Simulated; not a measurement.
Cost against result

Saddle point of CH$_{4}$F$_{4}$Si, closed shell (SiF₄ ([F][Si]([F])([F])[F]) + CH₄ → CH₃F₃Si ([CH3][Si]([F])([F])[F]) + HF; bonds formed: Si1–C7, F2–H6; bonds broken: Si1–F2, H6–C7), PBE0-D4/def2-TZVP structure:

```
10
angstrom
Si -0.4940 0.3700 -0.7425
F 1.2775 0.8677 -0.8662
F -0.3597 -0.3318 -2.1499
F -1.9077 -0.2498 -0.3037
F -0.8842 1.8984 -0.6893
H 1.0729 0.1847 0.1041
C 0.3023 -0.5274 0.9140
H -0.3341 -0.0790 1.6749
H 1.3134 -0.5765 1.3516
H 0.0134 -1.5563 0.7069
```

Barriers are electronic and count from the start structure reached by relaxing down the imaginary mode.

Basis: as named in each row; cores frozen in the correlated methods. B3LYP uses VWN-RPA correlation. Extrapolation: Hartree–Fock as exp(−7.88 √X), correlation as X^−2.97.

Times are rough, for one single point on 8 threads of a shared host (Intel Xeon).

The estimate by CCSD(T) at an estimated basis limit (MP2 extrapolated from triple and quadruple zeta, plus CCSD(T) − MP2 in triple zeta) is 297.9 kJ/mol.

| method | basis | time (s) | barrier (kJ/mol) | method less estimate |
| --- | --- | --- | --- | --- |
| PBE-D4 | STO-3G | 1 | 225.6 | -72.3 |
| HF | STO-3G | 1 | 433.0 | 135.2 |
| SPW92 | def2-SVP | 2 | 163.7 | -134.2 |
| B3LYP-D4 | 6-31G | 3 | 218.7 | -79.2 |
| SPW92 | def2-TZVPP | 4 | 199.6 | -98.3 |
| PBE-D4 | def2-SVP | 4 | 214.3 | -83.6 |
| PBE-D4 | def2-TZVPP | 4 | 250.4 | -47.5 |
| PBE0-D4 | def2-SVP | 4 | 235.2 | -62.7 |
| BLYP-D4 | def2-TZVPP | 4 | 283.3 | -14.6 |
| CAM-B3LYP-D4 | def2-TZVPP | 5 | 292.2 | -5.7 |
| r2SCAN-D4 | def2-TZVPP | 6 | 269.0 | -28.9 |
| B3LYP-D4 | def2-TZVPP | 6 | 295.3 | -2.6 |
| PBE0-D4 | def2-TZVPP | 6 | 270.4 | -27.5 |
| BHLYP-D4 | def2-TZVPP | 6 | 318.4 | 20.5 |
| r2SCAN0-D4 | def2-TZVPP | 8 | 281.9 | -16.0 |
| B2PLYP | def2-TZVPP | 9 | 302.4 | 4.5 |
| wB97M-V | def2-SVP | 10 | 242.6 | -55.3 |
| wB97X-V | def2-TZVPP | 10 | 285.2 | -12.7 |
| B97M-V | def2-TZVPP | 11 | 294.5 | -3.4 |
| PBE-QIDH | def2-TZVPP | 11 | 287.6 | -10.3 |
| RPA on PBE | def2-TZVPP | 11 | 301.3 | 3.4 |
| wB97M-V | def2-TZVPP | 12 | 281.0 | -16.9 |
| CCSD(T) | def2-SVP | 17 | 288.6 | -9.3 |
| MP2 | def2-QZVPP | 52 | 294.3 | -3.6 |
| CCSD(T) | def2-TZVPP | 200 | 301.0 | 3.1 |

All methods are single points on the PBE0-D4 structures.

No T1 diagnostic of these runs exceeds 0.012.

Labels in which every atom is bracketed show which atoms are joined, not bond orders.
